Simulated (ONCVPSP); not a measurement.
Logarithmic derivatives: Rb (Z = 37), ONCV

Rb, optimised norm-conserving Vanderbilt (ONCV), made with ONCVPSP 4.0.1 (PBE, fully relativistic). Core [Ar] 3d10, reference 4s2 4p6 5s0.5 (charge +0.5). Waves: 4s+5s: rc 2.40 bohr, ncon 4, nbas 9, qcut 5.8 1/bohr, 2 projectors; 4p: rc 1.80 bohr, ncon 4, nbas 7, qcut 5.2 1/bohr, 2 projectors, debl 2.9 Ha; d scattering state at 0.16 Ha: rc 1.80 bohr, ncon 3, nbas 7, qcut 5 1/bohr, local. Local part: the d channel. Core correction: Teter function, fcfact 3.5, rcfact 1.6.

Open shells are filled in proportion to 2j + 1.

The phase is arctan(r·R′/R) of the radial function R(r), unwrapped; energies in Ha, scanned from -3 to 5 Ha. A pole is an energy at which the radial function vanishes at the test radius. The pseudo phase is shifted by a multiple of π to meet the all-electron one at the reference energy, and phase errors are pseudo minus all-electron; the curves can meet again beyond the range given. Levels narrower than the energy grid can be missing from the lists of poles.

| channel | radius (bohr) | reference energy (Ha) | poles, all-electron | poles, pseudo | unbroken range about the reference energy with phases within 0.05 rad | phase error 1 Ha above the reference energy (rad) |
| --- | --- | --- | --- | --- | --- | --- |
| s | 2.43 | -0.15 | -1.08, 2.90 | -1.08, 2.95 | below 4.8 | +0.002 |
| p3/2 | 1.83 | -0.67 | 0.70 | 0.69, 4.94 | below 3.1 | -0.002 |
| p1/2 | 1.83 | -0.71 | 0.60 | 0.59 | below 3.3 | -0.001 |
| d5/2 | 1.83 | 0.16 | 2.27 | 2.26 | the whole range | -0.002 |
| d3/2 | 1.83 | 0.16 | 2.25 | 2.26 | the whole range | +0.002 |

Phases in the d3/2 channel:

```csv
E (Ha),all-electron,pseudo
-2.98,1.271,1.265
-2.76,1.253,1.248
-2.54,1.232,1.228
-2.32,1.208,1.205
-2.10,1.180,1.177
-1.88,1.146,1.143
-1.66,1.103,1.101
-1.44,1.048,1.046
-1.22,0.975,0.974
-1.00,0.874,0.874
-0.78,0.728,0.730
-0.56,0.511,0.515
-0.34,0.193,0.201
-0.12,-0.210,-0.200
0.10,-0.596,-0.588
0.32,-0.884,-0.877
0.54,-1.078,-1.074
0.76,-1.210,-1.207
0.98,-1.304,-1.302
1.20,-1.375,-1.373
1.42,-1.430,-1.428
1.64,-1.475,-1.473
1.86,-1.513,-1.512
2.08,-1.547,-1.545
2.30,-1.577,-1.576
2.52,-1.607,-1.605
2.74,-1.635,-1.633
2.96,-1.665,-1.663
3.18,-1.696,-1.693
3.40,-1.730,-1.727
3.62,-1.771,-1.767
3.84,-1.820,-1.815
4.06,-1.883,-1.876
4.28,-1.970,-1.960
4.50,-2.099,-2.085
4.72,-2.310,-2.288
4.94,-2.672,-2.638
```

Time and hardware: the ONCVPSP run behind this took 4.7 s of wall time on one thread (processor not recorded).
